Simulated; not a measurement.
Dispersion coefficients C6 (hartree bohr^6) between ground-configuration atoms and ions, from the Casimir-Polder integral (3/pi) of alpha_A(iw) alpha_B(iw). Method: scalar-relativistic Kohn-Sham, PBE, spin-unpolarised, spherical densities, finite nucleus; Fermi nuclear charge, rms radius of each element as measured or else 0.836 A^(1/3) + 0.57 fm; computed with a radial shooting solver on a logarithmic mesh with Libxc functionals. Response by self-consistent Sternheimer equations with the Hartree and adiabatic LDA kernel, the relativistic mass of each level held fixed and spin-orbit coupling left out. For heavy and open-shell atoms this level of theory can miss by tens of per cent.

\begin{tabular}{lrrrrr}
C6 & Tb & Lr2+ & Db3+ & Cl+ & Eu+ \\ \hline
Tb & 2431 &  &  &  &  \\
Lr2+ & 552.7 & 168.2 &  &  &  \\
Db3+ & 293.3 & 103.2 & 67.84 &  &  \\
Cl+ & 245.9 & 82.33 & 52.16 & 42.26 &  \\
Eu+ & 1264 & 309.3 & 171.3 & 141.6 & 668.8 \\
\end{tabular}

Static polarisabilities (bohr^3): Tb ([Xe] 4f9 6s2) 160.4, Lr2+ ([Rn] 5f14 7s1) 23.72, Db3+ ([Rn] 5f14 6d2) 10.63, Cl+ ([Ne] 3s2 3p4) 8.899, Eu+ ([Xe] 4f7 6s1) 76.26. The combination rule 2 Ca Cb / ((alpha_b/alpha_a) Ca + (alpha_a/alpha_b) Cb) gives 546.2 for Tb-Lr2+, against 552.7 from the integral.

Time and hardware: 5 timed runs behind this took 0.28 to 1.2 s of wall time each (median 0.92 s), on one thread (processor not recorded).
